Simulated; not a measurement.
I₂In, charge +1, singlet, geometry from GFN2-xTB (such geometries of metal compounds can be far from the true shape) (core potentials on I, In). Base run: the program with PBE/def2-SVP.

Input for the program:
Input:
```yaml
crystal:
  periodic: [false, false, false]
  atoms:
    - {symbol: In, position_ang: [0.00000000, 0.00000000, 0.00000000]}
    - {symbol: I, position_ang: [-0.00000000, -0.00000000, -2.71854578]}
    - {symbol: I, position_ang: [0.00000000, 0.00000000, 2.71854578]}
basis:
  gaussian:
    orbitals: def2-SVP
hamiltonian:
  xc: pbe
total_charge: 1
```

Variants of this job, named by their change:

| change | ΔE vs base (kcal/mol) | <S^2> |
|---|---|---|
| base | 0.000 | 0.000 |
| charge = 0; multiplicity = 2 | -171.2 | 0.751 |
| reference = unrestricted | 0.000 | 0.000 |
| charge = 3; multiplicity = 1 | (withheld) | 0.000 |
| charge = 2; multiplicity = 4 | 363.6 | 3.754 |
| charge = 1; multiplicity = 3; reference = restricted open-shell | 38.03 | 2.000 |
| charge = 1; multiplicity = 3 | 37.72 | 2.002 |
| charge = 1; multiplicity = 5 | (withheld) | (withheld) |
| charge = 2; multiplicity = 4; reference = restricted open-shell | 364.0 | 3.750 |
| charge = 0; multiplicity = 2; reference = restricted open-shell | -171.1 | 0.750 |
| charge = 2; multiplicity = 2 | (withheld) | (withheld) |

Q: Fill in the missing entries.

A: 
- charge = 3; multiplicity = 1, ΔE vs base (kcal/mol): 794.7
- charge = 1; multiplicity = 5, ΔE vs base (kcal/mol): 137.4
- charge = 1; multiplicity = 5, <S^2>: 6.003
- charge = 2; multiplicity = 2, ΔE vs base (kcal/mol): 328.4
- charge = 2; multiplicity = 2, <S^2>: 0.753

All states are at the same geometry, so the differences are vertical. Another spin state of an ion may lie lower. Anions depend strongly on diffuse functions, and one that lies above the neutral species isn't bound at this level. A row whose <S^2> is well above S(S+1) is a mixture of spin states.
